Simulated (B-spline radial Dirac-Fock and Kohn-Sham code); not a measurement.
# X-ray scattering factor of Fr³⁺

System: Fr³⁺, [Xe] 4f14 5d10 6s2 6p4.

Model: Dirac-Fock orbitals of the configuration average with a finite nucleus. Program: a radial finite-basis atomic code. f₀ is the Fourier transform of the spherical electron density, S the Waller-Hartree incoherent function, and s = sin θ/λ.

```tsv
s (Å⁻¹)	f₀	S
0	84.000	0.000
0.05	83.092	0.930
0.1	80.589	3.268
0.15	77.031	6.162
0.2	73.011	9.067
0.25	68.972	11.798
0.3	65.143	14.307
0.35	61.590	16.598
0.4	58.301	18.729
0.45	55.246	20.765
0.5	52.399	22.742
0.6	47.279	26.543
0.7	42.872	30.099
0.8	39.089	33.360
0.9	35.808	36.283
1	32.907	38.854
1.1	30.298	41.117
1.2	27.930	43.143
1.4	23.844	46.741
1.6	20.606	49.957
1.8	18.163	52.899
2	16.373	55.605
2.5	13.543	61.338
3	11.465	65.551
3.5	9.530	68.578
4	7.870	70.863
5	5.757	74.185
6	4.768	76.492
```

f₀ starts at the number of electrons, 84, and has fallen to half at s ≈ 0.72 Å⁻¹. The sum of ⟨r²⟩ over the electrons is 50.35 bohr².

Values without a named source are computed, but for edge energies of neutral atoms, which are taken from tables.
